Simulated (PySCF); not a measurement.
**Computed structure and properties of Tb(CN)3**

System: Tb(CN)3 (singlet in the valence; each metal's 4f electrons, 8 of them, lie in its core potential, out of spins and levels); start: template (D3h). Method: PySCF 2.14.0, RKS PBE, Tb lcecp-1-SVP with ECP54, C def2-SVP, N def2-SVP; non-relativistic Hamiltonian with scalar-relativistic core potentials where named; density fitting; no spin-orbit coupling.

Input of the relaxation:

```python
mol = gto.M(atom='''
Tb     0.00000    -0.00000    -0.00000
C      2.45098     0.00001    -0.00000
N      3.62101     0.00002    -0.00000
C     -1.22550     2.12261     0.00000
N     -1.81052     3.13588     0.00000
C     -1.22548    -2.12262    -0.00000
N     -1.81049    -3.13590    -0.00000''',
    basis={'Tb': 'lcecp-1-SVP', 'C': 'def2-SVP', 'N': 'def2-SVP'},
    ecp={'Tb': 'lcecp-1-SVP'},
    charge=0, spin=0)
mf = dft.RKS(mol, xc='PBE')
mf.grids.atom_grid = (50, 194)  # f atoms: unpruned, at least (60, 302)
mf = mf.density_fit()  # fitting sets: Tb AutoAux, C def2-universal-JKFIT, N def2-universal-JKFIT
mf.conv_tol = 1e-08; mf.max_cycle = 55
mf.kernel(dm0)  # dm0: converged density of the start geometry
# quasi-Newton relaxation in Cartesian coordinates to a largest gradient under 0.00045 Eh/bohr, steps kept in the point group
```

Run from Python with OMP_NUM_THREADS=2; the lines above give its settings. Where DIIS fails, smearing, a level shift and second-order steps follow.
It took 28 s on 2 threads of Arm Neoverse V1, with other jobs on the host, from the converged density of the start.

Course of the relaxation:

| step | energy above end (eV) | largest force component within the symmetry (eV/Å) |
| --- | --- | --- |
| 0 | 0.1540 | 2.096 |
| 1 | 0.0669 | 1.373 |
| 2 | 0.0056 | 0.395 |
| 3 | 0.0000 | 0.017 |
| 4 | 0.0000 | 0.001 |

Relaxed geometry (D3h):

```xyz
7

Tb    0.0000    0.0000    0.0000
C     2.3572    0.0000    0.0000
N     3.5379    0.0000    0.0000
C    -1.1786    2.0414    0.0000
N    -1.7690    3.0639    0.0000
C    -1.1786   -2.0414    0.0000
N    -1.7690   -3.0640    0.0000
```

```json
{"contact": "Tb1–C2 (CN)", "Å": "2.357"}
{"contact": "Tb1–C4 (CN)", "Å": "2.357"}
{"contact": "Tb1–C6 (CN)", "Å": "2.357"}
```

On the finer grid (75, 302):

```
HOMO                                                          : -8.12 eV
LUMO                                                          : -4.47 eV
Dipole about the centre of mass                               : 0.00 D
Set of Mulliken populations of Tb1 outside the core potential : s 2.33, p 6.26, d 1.16, f 0.03
D3(BJ) dispersion energy (not in the energies)                : -0.156 eV
```

| atom | Mulliken (e) | Löwdin (e) | spin (e) |
| --- | --- | --- | --- |
| Tb1 | 1.21 | 0.77 | 0.00 |
| C2 | -0.35 | -0.26 | 0.00 |
| N3 | -0.06 | 0.00 | 0.00 |
| C4 | -0.35 | -0.26 | 0.00 |
| N5 | -0.06 | 0.00 | 0.00 |
| C6 | -0.35 | -0.26 | 0.00 |
| N7 | -0.06 | 0.00 | 0.00 |

The 4f levels lie in the core potential and are missing. Their spin isn't counted.

On the grid (50, 194), as all that follows. Harmonic modes: 1 unstable but soft, so probably a saddle point, though modes this soft are near the noise (counted below −25 cm⁻¹); lowest -32 cm⁻¹ (negative: unstable), highest 2171 cm⁻¹, zero-point energy 0.531 eV.

Taking off one CN (charge -1, singlet; the rest: singlet) in vacuum, both parts rigid, costs 8.88 eV; the small basis without counterpoise inflates it. Most of it is the attraction of opposite charges; other ways to part are cheaper, and one spin state was tried for the rest.

Rigid scan of CN along the line from its metal:

distance to C2 (Å), energy (eV) and a bar:
```
     2.06      0.682 #######
     2.16      0.267 ###
     2.26      0.059 #
     2.36      0.000 
     2.46      0.047 
     2.56      0.166 ##
     2.76      0.536 #####
     3.06      1.216 ############
     3.46      2.090 #####################
     3.96      2.948 ##############################
```

One start shape was tried, so this needn't be the lowest isomer.

An lcecp potential fixes the number of 4f electrons, so in runs with it no electron can move into or out of that shell.
